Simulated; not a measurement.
These are frozen-core CCSD(T)/cc-pVTZ // PBE0-D4/def2-TZVP run with values and carry that method's errors. The geometry is that of the parent before the electron was removed.

Input:
```yaml
crystal:
  periodic: [false, false, false]
  atoms:
    - { symbol: B, position_ang: [1.960692, -0.066176, 0.637702] }
    - { symbol: B, position_ang: [0.761492, -0.460652, -0.387646] }
    - { symbol: B, position_ang: [-0.630899, 0.329346, -0.659943] }
    - { symbol: B, position_ang: [-2.053706, 0.159764, 0.109464] }
    - { symbol: H, position_ang: [2.881503, 0.627921, 0.309962] }
    - { symbol: H, position_ang: [1.965068, -0.4749, 1.765832] }
    - { symbol: H, position_ang: [0.911898, -1.466645, -1.039184] }
    - { symbol: H, position_ang: [-0.58923, 1.141929, -1.552766] }
    - { symbol: H, position_ang: [-2.31818, 0.830105, 1.068866] }
    - { symbol: H, position_ang: [-2.888639, -0.620695, -0.252287] }
basis:
  gaussian: { orbitals: cc-pVTZ }
correlation:
  method: ccsd_t
total_charge: 1
magnetization:
  spin_polarized: true
  initial_magnetization: 1
```

Output:

```
WARN dft: RAYON_NUM_THREADS=2 ignored (pool sized by the plan → 2); use --threads N
Functional definition: HF
1154 factors; integrals over basis functions are off by at most 8.0e-4 eV
mean field evaluation 1: about -2767.5475 eV, gradient 1.5e1 eV
mean field evaluation 2: about -2767.5463 eV, gradient 1.5e1 eV
mean field evaluation 4: about -2770.0654 eV, gradient 2.0e0 eV
mean field evaluation 8: about -2770.2175 eV, gradient 2.8e-1 eV
mean field evaluation 16: about -2769.7359 eV, gradient 5.2e0 eV
mean field evaluation 32: about -2770.2265 eV, gradient 1.5e-4 eV
mean field evaluation 64: about -2770.1911 eV, gradient 7.5e-1 eV
mean field evaluation 96: about -2768.5153 eV, gradient 3.2e-1 eV
mean field evaluation 128: about -2767.1436 eV, gradient 8.7e-2 eV
mean field evaluation 160: about -2768.8439 eV, gradient 1.2e-3 eV
mean field -2770.22653998 eV, -101.8039476173 hartree, gradient 1.7e-6 eV, S^2 0.791860; 9 other end points of the search recorded, 0 dependent functions left out
determinant -2770.22653998 eV, -101.8039476173 hartree, with singles and doubles -2782.02514846 eV, -102.2375384814 hartree
determinant -2768.84393140 eV, -101.7531376891 hartree, with singles and doubles -2781.06085100 eV, -102.2021012033 hartree
determinant -2768.51733280 eV, -101.7411354121 hartree, with singles and doubles -2780.63432355 eV, -102.1864266087 hartree
determinant -2767.14371024 eV, -101.6906557138 hartree, with singles and doubles -2779.53947649 eV, -102.1461917215 hartree
4 core orbitals not correlated
reference -2770.22653998 eV, -101.8039476173 hartree; 9, 8 occupied and 191, 192 virtual orbitals, 1154 factors
second order -9.80767921 eV of doubles, -0.00000000 eV of singles
cycle   1  -11.49134482 eV  change   -9.1e-1 eV  update   2.8e-2
cycle   2  -11.51185673 eV  change   -2.1e-2 eV  update   9.0e-3
cycle   3  -11.51756781 eV  change   -5.7e-3 eV  update   5.8e-3
cycle   4  -11.52260143 eV  change   -5.0e-3 eV  update   4.2e-3
cycle   5  -11.52687969 eV  change   -4.3e-3 eV  update   3.3e-3
cycle   6  -11.52849533 eV  change   -1.6e-3 eV  update   1.9e-3
cycle   7  -11.52869767 eV  change   -2.0e-4 eV  update   8.8e-4
cycle   8  -11.52839830 eV  change    3.0e-4 eV  update   3.5e-4
cycle   9  -11.52821614 eV  change    1.8e-4 eV  update   1.4e-4
cycle  10  -11.52815372 eV  change    6.2e-5 eV  update   6.3e-5
cycle  11  -11.52815644 eV  change   -2.7e-6 eV  update   3.0e-5
cycle  12  -11.52815237 eV  change    4.1e-6 eV  update   1.4e-5
perturbative correction -0.44085950 eV, -0.0162012879 hartree
Total energy: -2782.19555186 eV, -102.2438006909 hartree
```

Cost: very roughly 20 core-minutes.
